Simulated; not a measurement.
Program: an electronic-structure code. Geometries: PBE0-D4/def2-TZVP. ΔE: electronic, gas phase. CBS: MP2 limit from def2 TZ/QZ plus the TZ coupled-cluster correction, frozen cores. Elements past krypton have def2 core potentials. For Ge, Te outer-core shells are correlated without core-valence functions, which leaves a few kJ/mol of doubt a bond. Scalar relativity is left out up to krypton. Each species was taken in one conformer, which may not be the lowest.

`[F][Ge]([F])([SiH3])[Cl]` + `ClC[TeH]` → `[SiH3][Te]CCl` + `[F][GeH]([F])[Cl]`  (cleavage of the Si–Ge bond)

`[F][Ge]([F])([SiH3])[Cl]`:

```xyz
8

F     1.451   -1.722    0.730
Ge    0.408   -0.921   -0.386
F    -0.798   -2.101   -0.742
Si   -0.523    1.076    0.521
Cl    1.535   -0.664   -2.174
H     0.609    1.983    0.817
H    -1.266    0.707    1.748
H    -1.418    1.643   -0.513
```

`ClC[TeH]`:

Z-matrix (Å, degrees):
```
C
Te 1 2.155
Cl 1 1.766 2 109.0
H 1 1.086 2 109.8 3 -118.6
H 1 1.086 2 109.9 3 118.6
H 2 1.661 1 92.5 3 179.7
```

`[SiH3][Te]CCl`:

```xyz
9

Si    1.056   -1.358   -0.286
Te    0.423    0.844   -1.262
C    -1.011    1.266    0.298
Cl   -1.763    2.840    0.029
H     2.086   -1.923   -1.193
H     1.616   -1.198    1.082
H    -0.115   -2.270   -0.214
H    -0.503    1.289    1.258
H    -1.790    0.509    0.286
```

`[F][GeH]([F])[Cl]`:

```xyz
5

F    -0.207   -0.467   -1.622
Ge   -0.111    0.043    0.010
F    -0.327   -1.379    0.940
Cl    1.848    0.748    0.353
H    -1.203    1.055    0.319
```

```tsv
species	CCSD(T)/CBS(def2) energy (Eh)
`[F][Ge]([F])([SiH3])[Cl]`	-3026.48035
`ClC[TeH]`	-767.34295
`[SiH3][Te]CCl`	-1057.64579
`[F][GeH]([F])[Cl]`	-2736.19042
```

Task: Work out ΔE.

Result: ΔE = (-1057.64579) + (-2736.19042) − (-3026.48035) − (-767.34295) = -0.01291 Eh = -33.9 kJ/mol.

Largest T1 diagnostic among the species: 0.012.

From PBE to PBE0 (25 % exact exchange), in def2-TZVPP and without D4, ΔE moves by −5.2 kJ/mol. Leaving LDA and LC-ωPBE aside and taking each functional with its dispersion term where it has one, the values, not all of them listed here, spread over 16.3 kJ/mol, from PBE-QIDH to BLYP-D4.

Wall times of runs on species here (5 to 9 atoms): BLYP-D4/def2-TZVPP single point (4 runs), 1.8 to 2.2 s each; LC-wPBE/def2-TZVPP single point (2 runs), 2.4 to 2.8 s each; PBE0-D4/def2-TZVPP single point (4 runs), 2.6 to 3.4 s each; PBE0-D4/def2-TZVP relaxation (4 runs), 20 to 30 s each; PBE0-D4/def2-TZVP vibrational analysis (4 runs), 49 s to 2.4 min each; CCSD(T)/def2-TZVPP single point (4 runs), 27 s to 2.9 min each. They ran on 2 to 4 threads of Arm Neoverse V1 or Arm Neoverse V2 (where recorded). Some hosts were shared, so the times are rough. The program was a development build.
